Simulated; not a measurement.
A set of 12 reactions (silylene extrusion), with CCSD(T)/CBS values in kJ/mol:

```tsv
reaction	ΔE
`C[Si@H](F)[C@@H](F)Cl` → `CC(F)Cl` + `F[SiH]`	215.5
`O[Si](O)(F)O[SiH3]` → `OO` + `F[Si]O[SiH3]`	727.1
`N[SiH2]F` → H₂ + `N[Si]F`	153.8
`CN([SiH3])[SiH2]F` → `CN[SiH3]` + `F[SiH]`	285.7
`N[SiH](S)Cl` → NH₃ + `S[Si]Cl`	199.5
`C[SiH](N)[SiH2]O` → `C[SiH2]O` + `N[SiH]`	139.6
`[SiH3]N[SiH2]Cl` → `N[SiH3]` + `[SiH]Cl`	270.1
`CO[SiH](O)Br` → `CO[Si]Br` + H₂O	239.5
`O[SiH2][Al]([OH])[OH]` → `[OH][AlH][OH]` + `O[SiH]`	178.6
`C[SiH2]C(=O)O` → `CC(=O)O` + `[SiH2]`	238.8
`CB(F)[SiH2]F` → `CBF` + `F[SiH]`	171.2
`OC(F)[SiH](F)F` → `F[Si]F` + `OCF`	113.8
```

Gas-phase electronic energies from the program, PBE0-D4/def2-TZVP geometries. CCSD(T)/CBS adds triple-zeta CCSD(T) − MP2 to the extrapolated MP2 energy (def2 sets, frozen cores). This one scheme is used for every species. Functionals use def2-TZVPP. For Br outer-core shells are correlated without core-valence functions, which leaves a few kJ/mol of doubt a bond. Scalar relativity is left out up to krypton. One conformer a species, not always the lowest.

Question: Give the mean, mean absolute and largest difference (level minus CCSD(T)/CBS, kJ/mol) for: PBE-D4, r2SCAN-D4, PBE0-D4, ωB97X-V, ωB97M-V, B2PLYP, r2SCAN, PBE0, HF/def2-TZVPP, MP2/def2-TZVPP, SCS-MP2/def2-TZVPP, HF/def2-QZVPP, MP2/def2-QZVPP, HF/CBS(def2). (An estimate is asked.)

Answer: Computed: 
```json
{"level": "PBE-D4", "mean": "-10.0", "mean absolute": "15.3", "largest": "-63.2"}
{"level": "r2SCAN-D4", "mean": "13.9", "mean absolute": "13.9", "largest": "21.4"}
{"level": "PBE0-D4", "mean": "5.7", "mean absolute": "8.9", "largest": "-18.4"}
{"level": "ωB97X-V", "mean": "7.0", "mean absolute": "9.7", "largest": "-15.8"}
{"level": "ωB97M-V", "mean": "-9.5", "mean absolute": "9.5", "largest": "-24.1"}
{"level": "B2PLYP", "mean": "-9.3", "mean absolute": "9.3", "largest": "-17.5"}
{"level": "r2SCAN", "mean": "11.6", "mean absolute": "11.8", "largest": "19.4"}
{"level": "PBE0", "mean": "-1.7", "mean absolute": "7.2", "largest": "-26.0"}
{"level": "HF/def2-TZVPP", "mean": "-5.6", "mean absolute": "17.1", "largest": "-32.7"}
{"level": "MP2/def2-TZVPP", "mean": "10.4", "mean absolute": "10.4", "largest": "22.8"}
{"level": "SCS-MP2/def2-TZVPP", "mean": "0.5", "mean absolute": "4.1", "largest": "-6.7"}
{"level": "HF/def2-QZVPP", "mean": "-5.3", "mean absolute": "17.6", "largest": "35.8"}
{"level": "MP2/def2-QZVPP", "mean": "13.7", "mean absolute": "13.7", "largest": "30.6"}
{"level": "HF/CBS(def2)", "mean": "-5.3", "mean absolute": "17.7", "largest": "36.3"}
```

The largest T1 diagnostic in the set is 0.016, for `O[SiH]` (customary mark 0.02).

CCSD(T)/CBS is a level of theory with its own doubt, and the functionals carry their triple-zeta basis error, so these figures describe this set and don't rank the functionals.

Wall times of runs on species here (2 to 14 atoms): PBE-D4/def2-TZVPP single point (34 runs), 0.1 to 4.6 s each on 2 to 4 threads; r2SCAN-D4/def2-TZVPP single point (34 runs), 0.2 to 7.5 s each on 2 to 4 threads; wB97X-V/def2-TZVPP single point (34 runs), 0.15 to 12 s each on 2 to 4 threads; CCSD(T)/def2-QZVPP single point (16 runs), 0.15 s to 3.8 min each on 2 to 4 threads, plus one NVIDIA H100 GPU for 2 of the runs; PBE0-D4/def2-TZVP relaxation (34 runs), 0.15 s to 3.8 min each on 2 to 4 threads, plus one NVIDIA H100 GPU for one of the runs; PBE0-D4/def2-TZVP vibrational analysis (28 runs), 0.15 s to 3.5 min each on 2 to 4 threads. They ran on various AMD EPYC, Arm Neoverse and Intel Xeon processors (where recorded). Some hosts and some GPUs were shared, and the program was a development build.
